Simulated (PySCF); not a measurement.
# How methods differ on the ionisation energy of Es⁶³⁺

Es⁶³⁺ [Kr] → Es⁶⁴⁺ [Ar] 3d10 4s2 4p5 [4p1/2^2 4p3/2^3, M_J = 3/2], as a difference of total energies. Computed with PySCF 2.14 in an uncontracted even-tempered set (15 s from 12 bohr⁻², ratio 2.8; 14 p from 15 bohr⁻², ratio 2.8; 9 d from 27 bohr⁻², ratio 2.8; 4 f from 67 bohr⁻², ratio 3), with the two-component X2C-1e Hamiltonian. Correlated levels: [Ne] frozen; the 74 highest virtual spinors dropped. "Screened" scales the spin-orbit matrix elements by Boettger's factors to mimic the two-electron term; Breit and QED terms are absent.

```json
{"method": "GHF (screened spin-orbit)", "ionisation energy (eV)": "4446.2"}
{"method": "GMP2 (screened spin-orbit)", "ionisation energy (eV)": "4447.6"}
```

Breit and QED terms and the two-electron picture change are absent.

For comparison: 4456 ± 19 eV (theoretical estimate listed by NIST; NIST Atomic Spectra Database, ionization energies).
